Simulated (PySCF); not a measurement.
Job file and geometry (Å, from GFN2-xTB) of an NMR shielding run on `C=[C](C=O)[Ge@@H]([CH3])[Cl]`, C₄H₇ClGeO, GIAO PBE0/pcSseg-1 NMR shielding, non-relativistic, gas phase in PySCF 2.14.0, density-fitted response routines; density fitting, a coarse starting grid and PySCF grid level 2 are the driver's defaults:

```
$ OMP_NUM_THREADS=1 python probes_run.py task.json out

{"job": {"kind": "nmr", "xc": "PBE0", "basis": "pcSseg-1"}, "charge": 0, "multiplicity": 1}
C     -1.838145    -1.156157    -0.383450
C     -1.020519    -0.107333    -0.368397
C     -1.490162     1.247399    -0.111256
O     -0.723971     2.176192    -0.024916
Ge     0.958345    -0.127457    -0.610769
C      1.934841     0.225140     1.074349
Cl     1.423297    -2.094323    -1.259433
H     -1.464002    -2.151328    -0.567100
H     -2.901229    -1.059461    -0.210803
H     -2.581364     1.385210     0.004306
H      1.347047     0.798248    -1.747665
H      3.001326     0.071483     0.933109
H      1.764920     1.245908     1.399581
H      1.588937    -0.453995     1.850278
```

**Question.** What does the program print?

**Answer.** 
```
coarse grid: 56936 points
cycle   1  E = -2767.9626804842  dE =  1.401e-01  |g| = 1.174e+00  |ddm| = 3.579e+00
cycle   2  E = -2767.5489749403  dE =  4.137e-01  |g| = 1.839e+00  |ddm| = 2.658e+00
cycle   3  E = -2768.1040761785  dE = -5.551e-01  |g| = 4.426e-01  |ddm| = 2.252e+00
cycle   4  E = -2768.1400910320  dE = -3.601e-02  |g| = 8.671e-02  |ddm| = 4.080e-01
cycle   5  E = -2768.1411174030  dE = -1.026e-03  |g| = 1.996e-02  |ddm| = 8.522e-02
cycle   6  E = -2768.1411915513  dE = -7.415e-05  |g| = 1.107e-02  |ddm| = 2.745e-02
cycle   7  E = -2768.1412219759  dE = -3.042e-05  |g| = 2.341e-03  |ddm| = 1.048e-02
cycle   8  E = -2768.1412231086  dE = -1.133e-06  |g| = 5.677e-04  |ddm| = 2.441e-03
final grid: 118432 points
cycle   9  E = -2768.1412006761  dE =  1.547e-07  |g| = 1.251e-03  |ddm| = 3.154e-03
cycle  10  E = -2768.1411995190  dE =  1.157e-06  |g| = 2.706e-03  |ddm| = 3.496e-03
cycle  11  E = -2768.1412010059  dE = -1.487e-06  |g| = 9.589e-05  |ddm| = 2.395e-03
cycle  12  E = -2768.1412010082  dE = -2.262e-09  |g| = 2.017e-05  |ddm| = 8.675e-05
cycle  13  E = -2768.1412010083  dE = -6.094e-11  |g| = 1.145e-05  |ddm| = 2.581e-05
converged SCF energy = -2768.1412010083

GIAO shielding tensors (ppm)
atom      isotropic    diamagn.    paramagn.     s11        s22        s33       span
  0 C       33.528     253.180    -219.652    -95.436     23.280    172.740    268.177
  1 C       25.101     268.380    -243.279    -64.760      9.940    130.124    194.884
  2 C      -14.598     244.930    -259.528    -96.089    -30.586     82.881    178.969
  3 O     -345.580     402.537    -748.117   -961.164   -413.055    337.477   1298.641
  4 Ge    1322.217    2755.190   -1432.973   1210.982   1326.419   1429.249    218.267
  5 C      180.413     251.761     -71.347    166.436    179.568    195.236     28.800
  6 Cl    1024.595    1149.667    -125.072    988.545   1015.424   1069.817     81.273
  7 H       24.463      31.416      -6.954     19.513     22.901     30.974     11.461
  8 H       24.595      30.222      -5.627     20.986     24.850     27.948      6.963
  9 H       21.843      28.516      -6.673     20.430     20.685     24.414      3.983
 10 H       25.780      28.465      -2.684     18.573     21.494     37.274     18.701
 11 H       30.797      28.308       2.489     25.814     28.159     38.418     12.604
 12 H       30.813      30.501       0.312     25.147     27.979     39.313     14.166
 13 H       30.999      30.942       0.057     26.407     28.838     37.752     11.344
```

Relativistic effects, spin–orbit coupling among them, are left out; they matter for Ge and for the light atoms bonded to it.

Size and cost of the density-fitted run: 185 basis functions, 32 s wall time on 1 thread of an Arm Neoverse V2, shared host; peak memory 0.77 GiB.
